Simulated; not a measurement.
Starting geometry of a relaxation: C2H9ClSi2 (intended: SMILES C[C@@H]([SiH3])[SiH2]Cl), torsions set: Si3-C2-Si4-Cl5 = -120 deg, H6-C1-C2-Si3 = 180 deg, Si4-C2-Si3-H10 = 120 deg.

```xyz
14

C     -0.2859     1.5596     0.0937
C      0.0932     0.1268     0.4613
Si    -1.3782    -1.0160     0.2592
Si     1.4965    -0.4912    -0.6181
Cl     3.1634    -0.9404     0.5675
H      0.5907     2.2306     0.2159
H     -0.6397     1.6182    -0.9585
H     -1.0923     1.9248     0.7648
H      0.4215     0.0936     1.5214
H     -1.7253    -1.6052     1.5610
H     -2.5252    -0.2505    -0.2508
H     -1.0428    -2.0869    -0.6912
H      1.8548     0.5435    -1.5998
H      1.0692    -1.7071    -1.3263
```
Charge 0, spin multiplicity 1.

Task: Describe the outcome of relaxing it with PBE0-D3(BJ)/def2-TZVP, restricted.

Result: After 25 energy evaluations the energy has fallen by 7.23 kcal/mol and the intended bonds are there. The end point (C1): minimum. The set torsions now read -178, 177, 177°.

Final geometry:
Bonds (Å): C1–C2 1.535, C1–H6 1.093, C1–H7 1.094, C1–H8 1.093, C2–Si3 1.881, C2–Si4 1.861, C2–H9 1.098, Si3–H10 1.488, Si3–H11 1.488, Si3–H12 1.487, Si4–Cl5 2.064, Si4–H13 1.484, Si4–H14 1.483; angles (°): C2–C1–H6 111.4, C2–C1–H7 111.2, C2–C1–H8 111.4, H6–C1–H7 107.4, H6–C1–H8 107.7, H7–C1–H8 107.4, C1–C2–Si3 111.1, C1–C2–Si4 112.4, C1–C2–H9 110.1, Si3–C2–Si4 110.9, Si3–C2–H9 106.0, Si4–C2–H9 106.0, C2–Si3–H10 109.5, C2–Si3–H11 109.9, C2–Si3–H12 111.1, H10–Si3–H11 108.5, H10–Si3–H12 109.1, H11–Si3–H12 108.8, C2–Si4–Cl5 110.0, C2–Si4–H13 110.8, C2–Si4–H14 111.5, Cl5–Si4–H13 107.0, Cl5–Si4–H14 107.3, H13–Si4–H14 110.2.

Bonds are judged by distance (1.2 times the sum of covalent radii, 1.32 for bridging hydrogen, 1.5 where pieces are held stiffly; atoms across a flat four-ring of two O, N, S or halogen bridges, and doubly bridged s-block atoms, are not joined).
